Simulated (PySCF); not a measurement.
H9Si4, SMILES [SiH3][SiH][SiH2][SiH3] (connectivity only; charge and spin as stated), charge +1, multiplicity 1. Atoms are numbered in the order given.

```xyz
13

Si     2.4355     1.2225    -0.1537
Si     1.0245    -0.6769     0.0026
Si    -1.0503    -0.7931     1.0197
Si    -2.3539     0.1363    -0.7807
H      2.2983     1.6348    -1.5769
H      3.7928     0.7110     0.1684
H      1.9236     2.2281     0.8066
H      1.3918    -1.8168    -0.8869
H     -1.3930    -2.2094     1.3045
H     -1.0344     0.1072     2.2010
H     -3.7217     0.2354    -0.2086
H     -1.7742     1.4648    -1.1094
H     -2.2643    -0.7983    -1.9304
```
Charge +1, spin multiplicity 1.

Geometry: B3LYP-D3(BJ)/def2-SVP. The spin state was assumed, not searched. The isomer is the one that the SMILES or the coordinates give; other isomers of the formula were not compared. One conformer was computed; it need not be the lowest.

The numbers are results of PySCF with CAM-B3LYP/def2-TZVP, not measurements.

ESP charges are fitted to the potential on shells at 1.4 to 2.0 van der Waals radii. Atomic charges (e):

| atom | Mulliken | meta-Löwdin | ESP fit | Löwdin | IAO |
|---|---|---|---|---|---|
| Si1 | 0.13 | … | 0.28 | 0.20 | 0.42 |
| Si2 | 0.31 | 0.49 | 0.44 | 0.51 | 0.51 |
| Si3 | 0.07 | 0.18 | 0.04 | 0.10 | 0.23 |
| Si4 | 0.09 | … | 0.16 | 0.20 | 0.40 |
| H5 | 0.04 | -0.03 | -0.01 | 0.00 | -0.06 |
| H6 | 0.05 | -0.03 | 0.01 | 0.00 | -0.06 |
| H7 | 0.04 | -0.04 | -0.02 | -0.01 | -0.07 |
| H8 | 0.08 | … | -0.01 | 0.01 | -0.04 |
| H9 | 0.06 | … | 0.05 | 0.01 | -0.05 |
| H10 | 0.05 | … | 0.03 | 0.01 | -0.05 |
| H11 | 0.04 | -0.03 | 0.05 | 0.00 | -0.06 |
| H12 | 0.01 | -0.06 | -0.02 | -0.02 | -0.09 |
| H13 | 0.03 | -0.05 | 0.00 | -0.02 | -0.09 |

Task: Fill in the missing entries. (An estimate is asked for; the answer gives what the named calculation found.)

Result: 
- Si1, meta-Löwdin: 0.32
- Si4, meta-Löwdin: 0.31
- H8, meta-Löwdin: -0.01
- H9, meta-Löwdin: -0.02
- H10, meta-Löwdin: -0.03

Task: Give the Mayer and Wiberg (Löwdin basis) orders of the bonds. (The exact figures need the calculation; the answer reports its results.)

Result: 
```json
[
 {"bond": "Si1–Si2", "Mayer": "0.90", "Wiberg": "1.17"},
 {"bond": "Si2–Si3", "Mayer": "0.97", "Wiberg": "1.25"},
 {"bond": "Si3–Si4", "Mayer": "0.85", "Wiberg": "1.04"},
 {"bond": "Si1–H5", "Mayer": "0.93", "Wiberg": "0.94"},
 {"bond": "Si1–H6", "Mayer": "0.94", "Wiberg": "0.94"},
 {"bond": "Si1–H7", "Mayer": "0.95", "Wiberg": "0.96"},
 {"bond": "Si2–H8", "Mayer": "0.93", "Wiberg": "0.94"},
 {"bond": "Si3–H9", "Mayer": "0.94", "Wiberg": "0.92"},
 {"bond": "Si3–H10", "Mayer": "0.94", "Wiberg": "0.92"},
 {"bond": "Si4–H11", "Mayer": "0.94", "Wiberg": "0.94"},
 {"bond": "Si4–H12", "Mayer": "0.95", "Wiberg": "0.96"},
 {"bond": "Si4–H13", "Mayer": "0.95", "Wiberg": "0.96"}
]
```
